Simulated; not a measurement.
Species: Ti. Configuration: [Ar] 3d2 4s2 (the NIST ground configuration).

All-electron calculation, non-relativistic Kohn-Sham, LDA (Slater exchange, Perdew-Wang correlation), spin-unpolarised, spherical densities, point nucleus. Program: a radial shooting solver on a logarithmic mesh with Libxc functionals.

Energy parts (eV):
| part | energy |
|---|---|
| total | -23055.372 |
| kinetic | 23022.137 |
| electron-nucleus | -54660.376 |
| Hartree | 9666.178 |
| exchange-correlation | -1083.311 |

Orbitals (lengths in bohr, moments of r in powers of bohr; r(max) is where P^2 peaks):
orbital,occ.,eigenvalue (eV),r(max)
1s,2,-4823.944,0.04623
2s,2,-529.4735,0.2719
2p,6,-443.1439,0.2204
3s,2,-61.4392,0.8756
3p,6,-38.7163,0.9025
3d,2,-4.6235,0.9725
4s,2,-4.5487,2.903
4p,0,-1.5503,3.814
5s,0,-0.0592,10.08

The highest occupied level is 4s at -4.549 eV. The electron density at the nucleus is 7102 e/bohr^3. For comparison, the ionisation energy in NIST's Atomic Spectra Database is 6.828 eV (measured). In exact Kohn-Sham theory the highest level is minus the ionisation energy, but local and semilocal functionals leave it too shallow, through self-interaction and a potential that decays too fast; potentials with the right tail come closer. The density falls to 0.001 e/bohr^3 at r = 4.84 bohr.

Beside tabulated values, note that spin-unpolarised runs miss the spin-polarisation part of the exchange energy of open shells.

Cost: the run behind this took 0.08 s of wall time on one thread (processor not recorded).
